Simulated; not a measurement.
Values are calculated unless marked as measured or tabulated.
Species: He+. Configuration: 2s1 (not the ground configuration). Code: a radial shooting solver on a logarithmic mesh with Libxc functionals. Model: scalar-relativistic Kohn-Sham, PBE, spin-polarised, spherical densities, point nucleus; open shells are filled with parallel spins first.

Unscreened Slater integrals over Kohn-Sham orbitals (eV). They are taken over the spin-up orbitals. Empty in this configuration: 1s.

\begin{tabular}{lr}
integral & value \\ \hline
F0(2s,2s) & 8.4452 \\
F0(2s,1s) & 11.724 \\
G0(2s,1s) & 1.1941 \\
F0(1s,1s) & 36.242 \\
\end{tabular}

The run behind this took 0.04 s of wall time on one thread (processor not recorded).
